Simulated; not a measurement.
Coupled-cluster diagnostics for (NaBr)2 ring (Na2Br2).

Geometry of the singlet (PBE-D4/def2-SVP):

Cartesian coordinates in Å:
```
Na 0.2142 0.6470 -1.4957
Br 1.5473 -1.4195 -0.3925
Na -0.2126 -0.6455 1.4966
Br -1.5489 1.4181 0.3916
```

Correlated methods freeze 20 core orbitals; core or outer-core shells of Na, Br are correlated, in sets that lack core-valence functions.

Question: Estimate the CCSD(T) correlation energy, the shares of MP2 and (T), T1 and the reference's ⟨S²⟩ for: charge 0, singlet, own geometry in def2-TZVPP; and the rough time on 4 threads of Arm Neoverse V1 on a shared host.

Answer: 
```json
{"state": "charge 0, singlet, own geometry", "basis": "def2-TZVPP", "correlation (eV)": "-25.581", "MP2 share (%)": "95.4", "(T) share (%)": "2.4", "T1": "0.005", "⟨S²⟩ (pure)": "0.00 (0.00)", "wall time": "58 s"}
```
Customary marks for T1 are 0.02 (closed shells), 0.045 (open shells) and about 0.05 (3d metals). T1 stays under 0.02 throughout.
